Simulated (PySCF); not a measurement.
LDA on Po⁻ (polonium, charge -1), [Xe] 4f14 5d10 6s2 6p5, 2P determinant. All numbers are calculated (PySCF 2.14, scalar relativity through the core potential, in aug-cc-pVQZ-PP with one added diffuse shell each of s, p, d, f, g type with ECP60MDF (8s8p6d4f3g, 117 functions)).

```
cycle= 1 E= -237.568783742026  delta_E= -0.0158  |g|= 0.0363  |ddm|= 0.712
cycle= 2 E= -237.569115782842  delta_E= -0.000332  |g|= 0.0169  |ddm|= 0.105
cycle= 3 E= -237.569203067254  delta_E= -8.73e-05  |g|= 0.00116  |ddm|= 0.037
cycle= 4 E= -237.569203930992  delta_E= -8.64e-07  |g|= 0.001  |ddm|= 0.00577
cycle= 5 E= -237.569204662504  delta_E= -7.32e-07  |g|= 0.000175  |ddm|= 0.00329
cycle= 6 E= -237.569204688364  delta_E= -2.59e-08  |g|= 1.74e-05  |ddm|= 0.00058
cycle= 7 E= -237.569204688758  delta_E= -3.94e-10  |g|= 8.17e-07  |ddm|= 6.24e-05
converged SCF energy = -237.569204688758  <S^2> = 0.75225922  2S+1 = 2.0022579
```

Highest occupied orbital energy: 0.565 eV; ⟨L²⟩ = 2.02; populations by l: s 4.00, p 11.00, d 10.00, f 0.00.

Problem. Can this result be used?

Solution. With care. Self-consistency was reached. Energies and moments cover only the electrons outside the core potential. Spin-orbit coupling, absent here, splits the open shell strongly. At LDA the highest occupied level has a positive energy, so only the finite basis holds that electron; in a semilocal or global hybrid functional this comes from self-interaction and does not mean that the real anion is unbound.
